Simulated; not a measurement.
The gradient vanishes at this geometry of H5O2Si2 (charge -1).

```xyz
9

O     -1.2683    -1.3394    -0.1529
Si     1.7777    -0.3396     0.7458
O     -0.7958     1.0367    -1.2023
Si    -0.4343     0.1063     0.1569
H     -0.7008    -2.0823     0.0646
H      2.0372     1.0742     1.2714
H      2.3478    -0.1124    -0.6563
H     -1.7048     0.9168    -1.4878
H     -1.2587     0.7397     1.2605
```
Charge -1, spin multiplicity 1.

**Question.** Is this stationary point a minimum or a saddle point for PBE0/def2-TZVPD, restricted? Give the evidence from the Hessian.

**Answer.** Minimum. Vibrational wavenumbers (cm⁻¹): 79, 102, 156, 190, 268, 344, 399, 513, 586, 766, 785, 796 (the lowest ones). Another start of this set ends 119.2 kJ/mol lower at this level ([O-][SiH2]O[SiH3]; Cs).
